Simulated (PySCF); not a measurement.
## Calculated properties of cyclo-(H2SiCH2)2, C2H8Si2

Cyclo-(H2SiCH2)2, C2H8Si2.
Bonds: Si1–C4, Si1–C8, C4–Si5, Si5–C8. Hydrogens: H2, H3 on Si1; H9, H10 on C4; H6, H7 on Si5; H11, H12 on C8.

From PBE0-D3(BJ)/def2-SVP geometry optimisation, gas phase (PySCF):

| Property | Result |
| --- | --- |
| Rotational constants A, B, C | 7.141, 3.992, 2.823 GHz |

CAM-B3LYP/def2-SVPD ground state and vertical TDDFT (core frozen in the response) (PySCF):

| Property | Result |
| --- | --- |
| Dipole moment | 0.04 D |
| HOMO energy | -8.98 eV |
| LUMO energy | 0.87 eV |
| HOMO–LUMO gap | 9.85 eV |
| Lowest singlet excitation | 6.51 eV (190 nm, f = 0.000) |
| Strongest line among the 10 lowest singlet transitions | S6 at 7.81 eV (159 nm, f = 0.193) |
| Lowest triplet excitation (Tamm–Dancoff) | 6.28 eV |
| Static isotropic polarisability | 75.8 au |
| Electronic spatial extent ⟨r²⟩ about the centre of nuclear charge | 511 bohr² |

B3LYP/pcSseg-1 ground state and GIAO shieldings, non-relativistic (PySCF):

| Item | Value |
| --- | --- |
| 13C chemical shifts (computed TMS as zero) by class | -8.3 (C4/C8) ppm |
| 1H chemical shifts (computed TMS as zero) by class | 4.98 (H2/H3/H6/H7), 0.49 (H9/H10/H11/H12) ppm |
| Isotropic shieldings of nuclei other than C and H, by class | 365 (Si1/Si5) ppm |

**delta-SCF UKS SCAN, pcX-2 on the ionised atom, pcseg-1 elsewhere, spin-free X2C; 2p3/2 from a spin–orbit splitting computed afterwards within the 2p shell (PySCF)**

| Quantity | Value |
| --- | --- |
| Core binding energies | Si2p3/2 106.5 (Si1/Si5), C1s 289.5 (C4/C8), Si1s 1846.3 (Si1/Si5) eV |

Monoisotopic mass from the formula: 88.0165 u.

The largest Löwdin shares of the HOMO are 0.20 on C8, 0.20 on C4, 0.17 on Si5 and 0.17 on Si1. The vertical singlet–triplet gap S1 − T1 is 0.23 eV (TDDFT singlet less Tamm–Dancoff triplet; S1: HOMO→LUMO, weight 0.95; T1: HOMO→LUMO, weight 0.93). The principal polarisabilities are 66.6, 72.4 and 88.4 au; their mean is the isotropic value. With B = h/(8π²I), that is 505.379 GHz u Å² over I, the principal moments of inertia are 70.8, 126.6 and 179.0 u Å² (most abundant isotopes). The polarisability is 11.24 Å³ as a volume (1 au = 0.148185 Å³), or 1.58 au for each of the 48 electrons. The rotational constants make it an asymmetric top with κ = (2B − A − C)/(A − C) = -0.46, nearer the prolate limit (−1).

One conformer stands for the species.

Run times: 4 timed runs behind this (inputs of 12 atoms) took 3.6 to 10 s of wall time each, on one thread of AMD EPYC 9R45. Of these: B3LYP/pcSseg-1 NMR shielding, 3.6 s; TDDFT CAM-B3LYP/def2-SVPD, 8.3 s; PBE0-D3(BJ)/def2-SVP geometry optimisation, 10 s. Each time covers all that its run computed. The hosts were shared with other jobs.
